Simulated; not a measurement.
All-electron atom: Es in [Rn] 5f10.5 6d0.5 7s2 (fractional occupations, a model configuration).

All-electron calculation, scalar-relativistic Kohn-Sham, PBE, spin-polarised, spherical densities, finite nucleus; open shells are filled with parallel spins first (spin-orbit coupling, left out, can overturn this in heavy ions); Fermi nuclear charge, rms radius 5.85 fm (estimated from 0.836 A^(1/3) + 0.57 fm). Program: a radial shooting solver on a logarithmic mesh with Libxc functionals.

Energy parts (eV):
total: -919595.23
kinetic: 1117481.26
electron-nucleus: -2360958.55
Hartree: 338575.37
exchange-correlation: -14693.31

Orbitals (lengths in bohr, moments of r in powers of bohr; r(max) is where P^2 peaks; r(90%) holds 90 % of the orbital's charge):
| orbital | occ. | eigenvalue (eV) | r(90%) | <1/r> | r(max) | <r> |
|---|---|---|---|---|---|---|
| 1s up | 1 | -138989.8 | 0.0228 | 140.8 | 0.007065 | 0.01220 |
| 1s down | 1 | -138989.8 | 0.0228 | 140.8 | 0.007065 | 0.01220 |
| 2s up | 1 | -26750.56 | 0.0802 | 33.25 | 0.04297 | 0.05115 |
| 2s down | 1 | -26750.54 | 0.0802 | 33.26 | 0.04297 | 0.05115 |
| 2p up | 3 | -21605.58 | 0.0799 | 26.56 | 0.03757 | 0.04873 |
| 2p down | 3 | -21605.56 | 0.0799 | 26.56 | 0.03756 | 0.04873 |
| 3s up | 1 | -6911.312 | 0.195 | 12.16 | 0.1223 | 0.1322 |
| 3s down | 1 | -6910.832 | 0.195 | 12.16 | 0.1223 | 0.1322 |
| 3p up | 3 | -5506.744 | 0.207 | 10.31 | 0.1269 | 0.1382 |
| 3p down | 3 | -5506.234 | 0.207 | 10.31 | 0.1269 | 0.1382 |
| 3d up | 5 | -4421.611 | 0.195 | 9.474 | 0.1042 | 0.1262 |
| 3d down | 5 | -4421.206 | 0.195 | 9.474 | 0.1042 | 0.1262 |
| 4s up | 1 | -1835.082 | 0.406 | 5.332 | 0.2713 | 0.2841 |
| 4s down | 1 | -1834.776 | 0.406 | 5.331 | 0.2713 | 0.2841 |
| 4p up | 3 | -1377.549 | 0.446 | 4.593 | 0.2936 | 0.3093 |
| 4p down | 3 | -1377.298 | 0.446 | 4.593 | 0.2936 | 0.3093 |
| 4d up | 5 | -964.2516 | 0.472 | 4.144 | 0.2960 | 0.3197 |
| 4d down | 5 | -963.9692 | 0.471 | 4.144 | 0.2961 | 0.3197 |
| 4f up | 7 | -543.6905 | 0.476 | 3.806 | 0.2536 | 0.3100 |
| 4f down | 7 | -543.2343 | 0.476 | 3.806 | 0.2536 | 0.3100 |
| 5s up | 1 | -421.8199 | 0.814 | 2.460 | 0.5534 | 0.5783 |
| 5s down | 1 | -420.3762 | 0.813 | 2.464 | 0.5530 | 0.5776 |
| 5p up | 3 | -275.7862 | 0.930 | 2.094 | 0.6190 | 0.6551 |
| 5p down | 3 | -273.9443 | 0.929 | 2.098 | 0.6184 | 0.6543 |
| 5d up | 5 | -135.1807 | 1.10 | 1.758 | 0.6908 | 0.7575 |
| 5d down | 5 | -133.0420 | 1.10 | 1.761 | 0.6898 | 0.7566 |
| 5f up | 7 | -7.7371 | 1.80 | 1.194 | 0.8443 | 1.124 |
| 5f down | 3.5 | -5.6690 | 1.86 | 1.181 | 0.8438 | 1.146 |
| 6s up | 1 | -60.8270 | 1.81 | 1.046 | 1.160 | 1.269 |
| 6s down | 1 | -58.9145 | 1.82 | 1.040 | 1.162 | 1.275 |
| 6p up | 3 | -26.7962 | 2.34 | 0.8034 | 1.409 | 1.611 |
| 6p down | 3 | -25.3881 | 2.37 | 0.7945 | 1.417 | 1.626 |
| 6d up | 0.5 | -1.4197 | 5.74 | 0.3932 | 2.237 | 3.425 |
| 6d down | 0 | -0.9185 | 6.39 | 0.3647 | 2.334 | 3.746 |
| 7s up | 1 | -4.5981 | 5.54 | 0.3337 | 3.142 | 3.741 |
| 7s down | 1 | -4.2116 | 5.68 | 0.3261 | 3.200 | 3.826 |

The highest occupied level is 6d up at -1.420 eV. Summed over all electrons, <r^2> = 92.21 bohr^2, which gives a Langevin (diamagnetic) susceptibility term of -73 x 10^-6 cm^3/mol. The spin density at the nucleus is -0.41 e/bohr^3 (1s 0.05, 2s -2.43, 3s -16.61, 4s 15.89, 5s -55.29, 6s 42.56, 7s 15.41). The density falls to 0.001 e/bohr^3 at r = 5.10 bohr. Spin moment in Bohr magnetons: 4. The electron density at the nucleus is 1.256e+07 e/bohr^3 (large components only).

Run time: the calculation behind this took 0.39 s of wall time on one thread (processor not recorded).
